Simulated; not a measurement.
Values are calculated unless marked as measured or tabulated.
Neutral flerovium, 114 electrons, occupied as [Rn] 5f14 6d10 7s2 7p2 (a chosen configuration; the ground configuration is not known).

Code: a radial shooting solver on a logarithmic mesh with Libxc functionals. Model: Dirac Kohn-Sham, LDA (Slater exchange, VWN5 correlation), spin-unpolarised, spherical densities, point nucleus; open shells are shared between the two j in proportion to 2j + 1.

Energy parts (eV):
part                       energy
total                 -1358834.18
kinetic                2045567.04
electron-nucleus      -3864864.58
Hartree                 479743.63
exchange-correlation    -19280.27

Orbitals (lengths in bohr, moments of r in powers of bohr; r(max) is where P^2 peaks; r(90%) holds 90 % of the orbital's charge):
orbital      occ.  eigenvalue (eV)    r(max)      <r^2>  r(90%)
1s1/2           2        -202823.5  0.004915  0.0001295  0.0180
2s1/2           2        -41608.97   0.03311   0.001837  0.0626
2p1/2           2        -40296.94   0.02137   0.001182  0.0528
2p3/2           4        -28203.42   0.03386   0.002336  0.0713
3s1/2           2        -11184.16   0.09597    0.01227   0.153
3p1/2           2        -10610.47   0.08739    0.01074   0.146
3p3/2           4        -7674.163    0.1116    0.01676   0.180
3d3/2           4        -6888.668   0.08413    0.01223   0.159
3d5/2           6        -6403.374   0.08993    0.01374   0.167
4s1/2           2        -3222.480    0.2130    0.05528   0.317
4p1/2           2        -2953.785    0.2079    0.05379   0.315
4p3/2           4        -2111.967    0.2520    0.07794   0.377
4d3/2           4        -1728.697    0.2379    0.07369   0.373
4d5/2           6        -1596.863    0.2490    0.08042   0.389
4f5/2           6        -1094.159    0.2027    0.06839   0.370
4f7/2           8        -1055.134    0.2074    0.07132   0.378
5s1/2           2        -853.0049    0.4234     0.2123   0.613
5p1/2           2        -734.5234    0.4278     0.2207   0.628
5p3/2           4        -489.3157    0.5102     0.3160   0.751
5d3/2           4        -327.0737    0.5256     0.3536   0.804
5d5/2           6        -293.1966    0.5483     0.3863   0.841
6s1/2           2        -163.3252    0.8332     0.8635    1.24
6p1/2           2        -120.2331    0.8740     0.9837    1.33
5f5/2           6        -100.7243    0.5845     0.5161    1.00
5f7/2           8         -93.3496    0.5966     0.5411    1.02
6p3/2           4         -66.9050     1.067      1.524    1.66
6d3/2           4         -19.6004     1.257      2.543    2.21
7s1/2           2         -15.7613     1.880      5.265    3.14
6d5/2           6         -15.2610     1.333      2.970    2.40
7p1/2    0.666667          -6.8870     2.206      8.361    4.05
7p3/2     1.33333          -2.7213     3.095      18.16    6.06

The highest occupied level is 7p3/2 at -2.721 eV. Summed over all electrons, <r^2> = 93.94 bohr^2, which gives a Langevin (diamagnetic) susceptibility term of -74.4 x 10^-6 cm^3/mol.

The run behind this took 0.27 s (wall time) on one thread (processor not recorded).
